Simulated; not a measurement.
Values are calculated unless marked as measured or tabulated.
Bi III, 81 electrons, occupied as [Xe] 4f14 5d9.5 6s2 6p1 7s0.5 (fractional occupations, a model configuration).

Code: a radial shooting solver on a logarithmic mesh with Libxc functionals. Model: scalar-relativistic Kohn-Sham, SOGGA, spin-unpolarised, spherical densities, finite nucleus; Fermi nuclear charge, rms radius 5.5211 fm.

Energy parts (hartree):
part                       energy
total                 -21516.4153
kinetic                24384.7977
electron-nucleus      -53707.0571
Hartree                 8193.2167
exchange-correlation    -387.3726

Orbitals (lengths in bohr, moments of r in powers of bohr; r(90%) holds 90 % of the orbital's charge):
| orbital | occ. | eigenvalue (hartree) | <1/r> | <r> | r(90%) |
|---|---|---|---|---|---|
| 1s | 2 | -3329.824 | 103.2 | 0.01580 | 0.0290 |
| 2s | 2 | -599.0411 | 24.25 | 0.06651 | 0.103 |
| 2p | 6 | -512.8543 | 21.22 | 0.06055 | 0.0989 |
| 3s | 2 | -145.2366 | 8.985 | 0.1717 | 0.252 |
| 3p | 6 | -120.5989 | 8.108 | 0.1738 | 0.260 |
| 3d | 10 | -95.77920 | 7.603 | 0.1575 | 0.244 |
| 4s | 2 | -33.96825 | 3.877 | 0.3772 | 0.540 |
| 4p | 6 | -25.89041 | 3.479 | 0.4027 | 0.583 |
| 4d | 10 | -16.63846 | 3.131 | 0.4225 | 0.628 |
| 5s | 2 | -6.62225 | 1.648 | 0.8299 | 1.18 |
| 4f | 14 | -6.44817 | 2.746 | 0.4409 | 0.698 |
| 5p | 6 | -4.34415 | 1.414 | 0.9452 | 1.36 |
| 5d | 9.5 | -1.79481 | 1.081 | 1.211 | 1.81 |
| 6s | 2 | -1.23025 | 0.6362 | 2.019 | 2.89 |
| 6p | 1 | -0.78075 | 0.5010 | 2.526 | 3.66 |
| 7s | 0.5 | -0.40426 | 0.2730 | 4.637 | 6.54 |

The highest occupied level is 7s at -11.001 eV. Summed over all electrons, <r^2> = 59.19 bohr^2, which gives a Langevin (diamagnetic) susceptibility term of -46.9 x 10^-6 cm^3/mol. The density falls to 0.001 e/bohr^3 at r = 4.33 bohr.

Cost: the calculation behind this needed 0.16 s of wall time on one thread (processor not recorded).
